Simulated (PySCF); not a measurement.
Bonds: Cu1-C2 1.972 Å, Cu1-C4 1.972 Å, Cu1-C6 1.970 Å, C2-O3 1.119 Å, C4-O5 1.119 Å, C6-O7 1.119 Å.

Total charge +1.

Geometry: PBE0-D3(BJ)/def2-SVP; GIAO absolute shieldings from PySCF 2.14, gas phase, non-relativistic, averaged over equivalent atoms.

At PBE/pcSseg-1 (pcSseg-2 on Cu) (175 basis functions, 30 s wall time on 1 thread of an Arm Neoverse V1, shared host):
```csv
atoms,σ (ppm)
Cu1,541.4
C2/C4/C6,14.1
O3/O5/O7,-80.5
```

Estimate the result of repeating the calculation with PBE0/pcSseg-1 (pcSseg-2 on Cu).

## Answers


| atoms | σ at PBE0/pcSseg-1 (pcSseg-2 on Cu) | change |
| --- | --- | --- |
| Cu1 | 818.8 | +277.4 |
| C2/C4/C6 | 10.0 | -4.1 |
| O3/O5/O7 | -87.6 | -7.1 |

The largest change is at Cu1 (Cu bonded to 3 C). Cost: 175 basis functions, 24 s wall time on 1 thread of an Arm Neoverse V1, shared host.
